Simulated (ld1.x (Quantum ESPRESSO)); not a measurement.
**PBEsol PAW dataset for hafnium (Hf), scalar-relativistic all-electron reference.**

hafnium (Hf), PAW, made with ld1.x (Quantum ESPRESSO) 7.5 (PBEsol, scalar-relativistic). Core [Kr] 4d10, reference 4f14 5s2 5p6 5d2 6s1 6p0 (charge +1). Waves: 5s (bound): rcut 1.65, rcutus 1.85 bohr; 6s (bound): rcut 1.65, rcutus 1.85 bohr; 5p (bound): rcut 2.25, rcutus 2.60 bohr; 6p (bound, empty): rcut 2.25, rcutus 2.60 bohr; 5d (bound): rcut 2.60, rcutus 3.30 bohr; 5d channel at 2.25 Ry: rcut 2.60, rcutus 3.30 bohr; 4f (bound): rcut 0.95, rcutus 1.10 bohr; 4f channel at 0.35 Ry: rcut 0.95, rcutus 1.10 bohr. Local part: all-electron potential smoothed inside 1.80 bohr (lloc = -1). Core correction: Bessel-smoothed model core inside 1.10 bohr. Augmentation charge: PSQ, inside the norm-conserving radii.

All-electron outer shells of the reference configuration (PBEsol, scalar-relativistic, ld1.x):

| shell | level (eV) | outermost node (bohr) | outermost maximum (bohr) |
| --- | --- | --- | --- |
| 4p | -385.66 | 0.25 | 0.46 |
| 4d | -213.47 | 0.23 | 0.47 |
| 5s | -73.99 | 0.55 | 1.01 |
| 5p | -42.55 | 0.60 | 1.16 |
| 4f | -23.81 | – | 0.45 |
| 6s | -11.01 | 1.36 | 2.78 |
| 5d | -9.25 | 0.67 | 1.67 |
| 6p | -6.33 | 1.64 | 3.62 |

Results:

- Configuration tests: test run stopped at test 3 of 7 (negative rho)
- Lowest eigenvalue of the overlap operator: -0.58 (p channel); it is negative, so in a basis up to 400 Ry S is not positive definite and the file is unfit for use
- Density cutoff estimated by the generator: 643 Ry

The ghost test of this file was not conclusive. Its overlap operator is not positive definite in a basis up to 400 Ry (lowest eigenvalue p -0.58), so the file is unfit for use: the generalised eigenproblem breaks down once the basis is large enough, and its test numbers describe a broken file.

Generation and tests took about 2.1 s on one core of a shared server CPU.
